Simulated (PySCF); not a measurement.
## A small calculation by hand: refractive index and permittivity of the vapour

C5H6O2, SMILES CC(=O)[C@H]1C=CO1.

Coordinates come from a PBE0-D3(BJ)/def2-SVP optimisation. The structure was generated by enumeration; whether it is a known compound was not checked. The values are those of a single conformer.

PySCF with PBE/def2-TZVP gives a mean static polarisability of 63.5 bohr³ and a dipole moment of 2.36 D. Take an ideal gas at 298.15 K and 0.1 bar, whether or not the substance is that volatile.

Q: Work out n − 1 in the optical limit and the static ε − 1.

A: 
Polarisability volume α' = 63.5 × 0.148185 = 9.41 Å³. Number density N = p/kT = 2.43e-6 Å⁻³.
Dilute limit of Lorentz–Lorenz: n − 1 = 2π N α' = 0.00014.
Orientation term of Debye: μ²/(3kT) = 8.098 Å³ × μ²(D²) = 45.10 Å³.
ε − 1 = 4π N (α' + μ²/3kT) = 0.0017. Orientation of the dipole supplies 83 % of the static response; it can't follow optical fields. Vibrational polarisation and dispersion are left out.
